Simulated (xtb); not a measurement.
xtb input (GFN-FF):

```bash
xtb mol.xyz --gfnff --opt tight --chrg 0 --uhf 1
```
mol.xyz:
```
3

Sb    -0.61153293    -0.48845125     0.87283156
I     -1.01210683     1.89001114    -0.40903937
I      1.60056305    -1.41999201    -0.43085515
```

Output:

```
-----------------------------------------------------------
     |                   =====================                   |
     |                           x T B                           |
     |                   =====================                   |
     |                         S. Grimme                         |
     |          Mulliken Center for Theoretical Chemistry        |
     |                    University of Bonn                     |
      -----------------------------------------------------------

   xtb is free software: you can redistribute it and/or modify it under
   the terms of the GNU Lesser General Public License as published by
   the Free Software Foundation, either version 3 of the License, or
   (at your option) any later version.

   xtb is distributed in the hope that it will be useful,
   but WITHOUT ANY WARRANTY; without even the implied warranty of
   MERCHANTABILITY or FITNESS FOR A PARTICULAR PURPOSE.  See the
   GNU Lesser General Public License for more details.

   Cite this work as:
   * C. Bannwarth, E. Caldeweyher, S. Ehlert, A. Hansen, P. Pracht,
     J. Seibert, S. Spicher, S. Grimme, WIREs Comput. Mol. Sci., 2020, 11,
     e01493. DOI: 10.1002/wcms.1493

   for GFN2-xTB:
   * C. Bannwarth, S. Ehlert and S. Grimme., J. Chem. Theory Comput., 2019,
     15, 1652-1671. DOI: 10.1021/acs.jctc.8b01176
   for GFN1-xTB:
   * S. Grimme, C. Bannwarth, P. Shushkov, J. Chem. Theory Comput., 2017,
     13, 1989-2009. DOI: 10.1021/acs.jctc.7b00118
   for GFN0-xTB:
   * P. Pracht, E. Caldeweyher, S. Ehlert, S. Grimme, ChemRxiv, 2019, preprint.
     DOI: 10.26434/chemrxiv.8326202.v1
   for GFN-FF:
   * S. Spicher and S. Grimme, Angew. Chem. Int. Ed., 2020, 59, 15665-15673.
     DOI: 10.1002/anie.202004239

   for ALPB and GBSA implicit solvation:
   * S. Ehlert, M. Stahn, S. Spicher, S. Grimme, J. Chem. Theory Comput.,
     2021, 17, 4250-4261. DOI: 10.1021/acs.jctc.1c00471

   for ddCOSMO and CPCM-X implicit solvation:
   * M. Stahn, S. Ehlert, S. Grimme, J. Phys. Chem. A,
     2023, XX, XXXX-XXXX. DOI: 10.1021/acs.jpca.3c04382

   for DFT-D4:
   * E. Caldeweyher, C. Bannwarth and S. Grimme, J. Chem. Phys., 2017,
     147, 034112. DOI: 10.1063/1.4993215
   * E. Caldeweyher, S. Ehlert, A. Hansen, H. Neugebauer, S. Spicher,
     C. Bannwarth and S. Grimme, J. Chem. Phys., 2019, 150, 154122.
     DOI: 10.1063/1.5090222
   * E. Caldeweyher, J.-M. Mewes, S. Ehlert and S. Grimme, Phys. Chem. Chem. Phys.
     2020, 22, 8499-8512. DOI: 10.1039/D0CP00502A

   for sTDA-xTB:
   * S. Grimme and C. Bannwarth, J. Chem. Phys., 2016, 145, 054103.
     DOI: 10.1063/1.4959605

   in the mass-spec context:
   * V. Asgeirsson, C. Bauer and S. Grimme, Chem. Sci., 2017, 8, 4879.
[...]
     iter. time                 ...        0 min,  0.000 sec
 * total energy  :    -0.0622256 Eh     change       -0.4013520E-06 Eh
   gradient norm :     0.0000634 Eh/α   predicted    -0.2004655E-06 ( -50.05%)
   displ. norm   :     0.0091732 α      lambda       -0.9883978E-07
   maximum displ.:     0.0089146 α      in ANC's #1, #2, #3, ...

   *** GEOMETRY OPTIMIZATION CONVERGED AFTER 12 ITERATIONS ***

------------------------------------------------------------------------
 total energy gain   :        -0.0011865 Eh       -0.7446 kcal/mol
 total RMSD          :         0.5881597 a0        0.3112 Å
 total power (kW/mol):        -0.2596068 (step)-1404.2257 (real)
------------------------------------------------------------------------

 ANCopt (total)                0 d,  0 h,  0 min,  0.002 sec
 optimizer setup                ...        0 min,  0.000 sec (  8.827%)
 model hessian                  ...        0 min,  0.000 sec ( 12.052%)
 ANC generation                 ...        0 min,  0.000 sec (  8.397%)
 coordinate transformation      ...        0 min,  0.000 sec (  2.419%)
 single point calculation       ...        0 min,  0.000 sec ( 18.829%)
 optimization log               ...        0 min,  0.000 sec ( 13.294%)
 hessian update                 ...        0 min,  0.000 sec (  1.288%)
 rational function              ...        0 min,  0.000 sec ( 14.565%)

================
 final structure:
================
3
 xtb: 6.7.1 (edcfbbe)
Sb          -0.45108738589145       -0.36015990322537        0.64373511840906
I           -1.26122376148478        2.03979039599630       -0.29304802404786
I            1.68923443737623       -1.69806261277093       -0.31775005436120

 Bond Distances (Angstroems)
 ---------------------------
Sb1-I2=2.7007        Sb1-I3=2.7010        I2-Sb1=2.7007        I3-Sb1=2.7010
 I  Sb Rav=2.7008 sigma=0.0002  Rmin=2.7007  Rmax=2.7010     2

 selected bond angles (degree)
 --------------------
I3-Sb1-I2=123.67

 selected dihedral angles (degree)
 ---------------------------------

           -------------------------------------------------
          |                Final Singlepoint                |
           -------------------------------------------------
         :::::::::::::::::::::::::::::::::::::::::::::::::::::
         ::                     SUMMARY                     ::
         :::::::::::::::::::::::::::::::::::::::::::::::::::::
         :: total energy              -0.062225604725 Eh    ::
         :: gradient norm              0.000063821569 Eh/a0 ::
         ::.................................................::
         :: bond energy               -0.075680883643 Eh    ::
         :: angle energy               0.000010893856 Eh    ::
         :: torsion energy             0.000000000000 Eh    ::
         :: repulsion energy           0.021057749091 Eh    ::
         :: electrostat energy        -0.005454471383 Eh    ::
         :: dispersion energy         -0.002158892645 Eh    ::
         :: HB energy                  0.000000000000 Eh    ::
         :: XB energy                  0.000000000000 Eh    ::
         :: bonded atm energy          0.000000000000 Eh    ::
         :: external energy            0.000000000000 Eh    ::
         :: add. restraining           0.000000000000 Eh    ::
         :: total charge               0.000000000000 e     ::
         :::::::::::::::::::::::::::::::::::::::::::::::::::::

           -------------------------------------------------
          |                Property Printout                |
           -------------------------------------------------

molecular dipole:
                 x           y           z       tot (Debye)
 q only:       -0.204      -0.163       0.292       0.996
           -------------------------------------------------
          |                Geometry Summary                 |
           -------------------------------------------------

      molecular mass/u    :      375.5687275
   center of mass at/Å    :       -0.0016184      -0.0012946       0.0023113
  moments of inertia/u·Å² :        0.1337290E+03   0.1438929E+04   0.1572658E+04
rotational constants/cm⁻¹ :        0.1260582E+00   0.1171540E-01   0.1071920E-01

 * 2 selected distances

     #   Z          #   Z                                           value/Å
     1  51 Sb       2  53 I                                       2.7006752 (min)
     1  51 Sb       3  53 I                                       2.7010028 (max)

 * 1 distinct bonds (by element types)

   Z      Z             #   av. dist./Å        max./Å        min./Å
  51 Sb  53 I           2     2.7008390     2.7010028     2.7006752

optimized geometry written to: xtbopt.xyz

           -------------------------------------------------
          | TOTAL ENERGY               -0.062225604725 Eh   |
          | GRADIENT NORM               0.000063821569 Eh/α |
           -------------------------------------------------
########################################################################
[WARNING] Runtime exception occurred
-1- gfnff_setup: Could not read topology file.
########################################################################

------------------------------------------------------------------------
------------------------------------------------------------------------
 total:
 SCF:
 ANC optimizer:
Note: The following floating-point exceptions are signalling: IEEE_UNDERFLOW_FLAG IEEE_DENORMAL
normal termination of xtb
```
